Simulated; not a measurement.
Computed with an electronic-structure code on PBE0-D4/def2-TZVP structures; ΔE is electronic, products minus reactants. CBS: MP2 limit from def2 TZ/QZ plus the TZ coupled-cluster correction, frozen cores. DFT in def2-TZVPP. For Se, Ti outer-core shells are correlated without core-valence functions, which leaves a few kJ/mol of doubt a bond. Scalar relativity is left out up to krypton. Each species was taken in one conformer, which may not be the lowest.

`C#[C][Ti]([Cl])([Cl])[Cl]` + `C[Se][SiH2]O` → `C[Se][Ti]([Cl])([Cl])[Cl]` + `C#C[SiH2]O`  (redistribution)

`C#[C][Ti]([Cl])([Cl])[Cl]`:

Cartesian coordinates in Å:
```
C 1.546 -1.136 -0.922
C 0.663 -0.488 -0.396
Ti -0.782 0.574 0.466
Cl -1.455 2.038 -0.979
Cl 0.070 1.520 2.217
Cl -2.365 -0.802 0.998
H 2.322 -1.706 -1.384
```

`C[Se][SiH2]O`:

Cartesian coordinates in Å:
```
C -1.044 -0.775 -1.235
Se -0.948 -1.177 0.680
Si 0.464 0.491 1.222
O 1.905 0.298 0.444
H -0.051 -0.841 -1.675
H -1.472 0.213 -1.392
H -1.692 -1.529 -1.678
H 0.614 0.412 2.696
H -0.097 1.814 0.828
H 2.322 1.094 0.110
```

`C[Se][Ti]([Cl])([Cl])[Cl]`:

```xyz
9

C     0.191    0.918   -1.377
Se   -1.305   -0.182   -0.739
Ti   -0.268   -0.890    1.269
Cl    1.573   -1.927    0.726
Cl   -1.745   -2.165    2.210
Cl    0.218    0.896    2.422
H     0.394    1.713   -0.662
H     1.070    0.294   -1.522
H    -0.128    1.342   -2.327
```

`C#C[SiH2]O`:

Cartesian coordinates in Å:
```
C -0.254 2.007 -0.758
C -0.098 0.840 -0.497
Si 0.158 -0.924 -0.087
O -0.352 -1.262 1.436
H -0.395 3.038 -0.993
H 1.605 -1.206 -0.264
H -0.653 -1.769 -0.988
H -0.010 -0.725 2.152
```

```json
{"level": "PBE-D4", "ΔE (eV)": "-0.63"}
{"level": "MP2/def2-TZVPP", "ΔE (eV)": "-0.83"}
{"level": "HF/def2-QZVPP", "ΔE (eV)": "-0.49"}
{"level": "MP2/def2-QZVPP", "ΔE (eV)": "-0.85"}
```

What does CCSD(T)/CBS give? (Estimate.)

The program gave: -0.70 eV. The listed levels differ from it by 0.07, -0.13, 0.21, -0.15 eV.

Largest T1 diagnostic among the species: 0.025, so the coupled-cluster value is less sure than usual.

In def2-TZVPP, CCSD(T) changes the Hartree–Fock value by −0.20 eV (the triples alone add −0.08 eV) and MP2 changes it by −0.35 eV. The D4 term adds −0.04 eV with B3LYP and −0.02 eV with PBE0; it sums over pairs of atoms, weighted by their polarisabilities, and B3LYP, whose exchange is more repulsive, gets the larger term.

B3LYP here is the variant with VWN-RPA as its local correlation; programs differ in this.

CCSD(T)/CBS has its own doubt, a few kJ/mol and more with outer-core shells, so smaller differences from it don't rank the levels.

Wall times of runs on species here (7 to 10 atoms): PBE-D4/def2-TZVPP single point (4 runs), 2 to 17 s each on 2 to 4 threads, plus one NVIDIA H100 GPU for one of the runs; MP2/def2-QZVPP single point (4 runs), 16 to 33 s each on 2 to 4 threads, plus one NVIDIA H100 GPU for one of the runs; PBE0-D4/def2-TZVP relaxation (4 runs), 22 to 55 s each on 2 to 4 threads, plus one NVIDIA H100 GPU for one of the runs; PBE0-D4/def2-TZVP vibrational analysis (3 runs), 1.7 to 3.7 min each on 2 to 4 threads, plus one NVIDIA H100 GPU for one of the runs. They ran on various AMD EPYC and Arm Neoverse processors. The hosts and some GPUs were shared with other jobs. The program was a development build.
